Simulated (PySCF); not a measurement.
C4H2Cl3F. Atoms are numbered in the order given.

```xyz
10

C     -1.1513     3.0685     0.0000
C     -0.4778     1.9501     0.0000
C      0.1972     0.8271     0.0000
Cl     1.9407     0.7890     0.0000
C     -0.4973    -0.5167     0.0000
F     -1.8287    -0.3350     0.0000
Cl    -0.0607    -1.4553     1.4680
Cl    -0.0607    -1.4553    -1.4680
H     -1.4462     3.5547     0.9372
H     -1.4462     3.5547    -0.9372
```

Geometry optimised at B3LYP-D3(BJ)/def2-SVP. The structure was generated by enumeration, and PubChem lists no compound with its InChIKey, so it may never have been made. Other conformers were not sampled.

Vertical ionisation energy (IE) and electron affinity (EA) in eV. Rows of orbital energies are one-electron estimates. Where ΔSCF, EOM or ADC give a negative EA the extra electron is unbound and the value depends on the basis.

```json
[
 {"level": "−ε(HOMO), −ε(LUMO), HF/def2-TZVP (PySCF)", "IE": "10.55", "EA": "-2.49"},
 {"level": "−ε(HOMO), −ε(LUMO), PBE/def2-TZVP (PySCF)", "IE": "…", "EA": "…"}
]
```

**Question.** What belongs in the gaps? (Estimate from the structure and the level; the computed values follow.)

**Answer.** 
- −ε(HOMO), −ε(LUMO), PBE/def2-TZVP (PySCF), IE: 6.67
- −ε(HOMO), −ε(LUMO), PBE/def2-TZVP (PySCF), EA: 2.48
